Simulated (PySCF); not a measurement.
Rn³⁺ (radon, charge +3) across methods

[Xe] 4f14 5d10 6s2 6p3, high-spin 4S determinant. All numbers are calculated (PySCF 2.14, a scalar-relativistic core potential, in aug-cc-pwCVDZ-PP with ECP60MDF (6s5p4d1f, 48 functions)).

| method | E (hartree) | mean ε 6s α (eV) | mean ε 6s β (eV) | mean ε 6p α (eV) | Σ⟨r²⟩ (bohr²) | ⟨S²⟩ |
| --- | --- | --- | --- | --- | --- | --- |
| PBE0 | -286.4896 | -54.218 | -50.567 | -37.161 | 42.26 | 3.751 |
| BP86 | -286.6308 | -51.822 | -49.636 | -35.755 | 42.21 | 3.751 |
| LDA | -286.1167 | -51.972 | -50.021 | -35.789 | 42.32 | 3.750 |
| PBE | -286.4976 | -51.754 | -49.431 | -35.694 | 42.28 | 3.751 |
| HSE06 | -286.4824 | -53.699 | -50.201 | -36.689 | 42.30 | 3.751 |
| UHF | -285.43742 | -60.418 | -52.456 | -40.668 | 42.59 | 3.753 |
| r2SCAN | -286.6052 | -52.680 | -49.310 | -36.221 | 42.21 | 3.752 |
| LC-wPBE | -286.5286 | -57.668 | -53.544 | -40.019 | 42.18 | 3.752 |
| TPSS | -286.3921 | -51.886 | -49.232 | -35.755 | 42.29 | 3.751 |

Energies and moments cover only the electrons outside the core potential. Spin-orbit coupling, which splits the p, d and f shells strongly at this Z, is absent. Spin-orbit coupling is strong in this species (close to jj coupling), so the high-spin LS determinant is a model state, not a physical level.
